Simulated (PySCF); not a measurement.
Magnetic shielding above rings: a mixed set.

NICS is the negative of the GIAO shielding at a point without a nucleus: at the ring centre (0) and 1 Å above and below it (1); zz is the component along the ring normal. Level: GIAO PBE0/pcSseg-1 (PySCF, non-relativistic, gas phase) on the GFN2-xTB geometries, one conformer each. Atom numbers follow the mapped SMILES.

Question: Order these rings by mean NICS(1)zz, lowest (most negative) first (ppm).
A. ring C7–C8–C9 in `[CH3:1][CH2:2][P:3]([CH2:4][C:5]#[N:6])[CH:7]1[CH2:8][CH2:9]1`
B. ring P4–C6–C7 in `[CH:1]#[C:2][CH2:3][P@@+:4]1([CH3:5])[CH:6]=[C:7]1[CH:8]=[CH2:9]` (charge +1)
C. ring Si4–C5–C6–C7–C9 in `[CH3:1][C:2]#[C:3][Si@@H:4]1[CH2:5][CH:6]=[C:7]([Cl:8])[C@H:9]1[F:10]`
D. ring Si3–Si4–Si5–Si6–Si8 in `[CH3:1][CH2:2][Si@@H:3]1[SiH2:4][SiH2:5][Si@H:6]([F:7])[SiH2:8]1`
E. ring C2–C3–Si4–C5 in `[CH2:1]=[C:2]1[CH2:3][SiH2:4][C@@H:5]1[CH2:6][CH2:7][CH3:8]`
F. ring C2–C3–N4–C8–P9 in `[CH3:1][c:2]1[cH:3][n:4]([CH:5]([CH3:6])[CH3:7])[cH:8][p:9]1`
G. ring C1–C2–C3–C4–C5–C6 in `[cH:1]1[cH:2][cH:3][c:4]2[c:5]([cH:6]1)[CH2:7][CH2:8][PH2+:9]2` (charge +1)

Answer: G (-27.1), F (-25.8), A (-23.2), B (-17.8), C (-0.6), D (0.4), E (4.1).

| SMILES | ring | NICS(0) | NICS(1) | NICS(1)zz | HOMA | rms pucker (Å) | ring atoms with four or more neighbours |
| --- | --- | --- | --- | --- | --- | --- | --- |
| c1ccc2c(c1)CC[PH2+]2 | 6-membered carbocycle; formal bonds all aromatic | -7.8 | -10.9 | -27.1 | 0.98 | 0.00 | 0 |
| Cc1cn(C(C)C)cp1 | 5-membered ring with N and P; formal bonds all aromatic | -12.2 | -10.6 | -25.8 | 0.81 | 0.00 | 0 |
| CCP(CC#N)C1CC1 | 3-membered carbocycle; formal bonds all single | -44.4 | -8.8 | -23.2 | – | 0.00 | 3 |
| C#CC[P@@+]1(C)C=C1C=C | 3-membered ring with P; formal bonds 1 double, 2 single | -25.0 | -9.9 | -17.8 | – | 0.00 | 1 |
| CC#C[Si@@H]1CC=C(Cl)[C@H]1F | 5-membered ring with Si; formal bonds 1 double, 4 single | -2.4 | -3.0 | -0.6 | – | 0.02 | 3 |
| CC[Si@@H]1[SiH2][SiH2][Si@H](F)[SiH2]1 | 5-membered ring with 5 Si; formal bonds all single | -1.1 | -2.1 | 0.4 | – | 0.16 | 5 |
| C=C1C[SiH2][C@@H]1CCC | 4-membered ring with Si; formal bonds all single | 2.6 | -1.3 | 4.1 | – | 0.08 | 3 |

NICS(0) gives another order. The isotropic NICS(1) gives another order. HOMA uses Krygowski's 1993 parameters; it is left out where a ring has a four-coordinate atom, a triple bond, no multiple bond or a kind of bond without parameters. NICS(1) and NICS(1)zz are means over the two faces.

Timing: 7 timed runs behind this (PBE0/pcSseg-1 NMR shielding; inputs of 18 to 22 atoms) took 45 s to 2.6 min of wall time each (median 2 min), on one thread of various AMD EPYC, Arm Neoverse and Intel Xeon processors (where recorded). Some hosts were shared with other jobs.
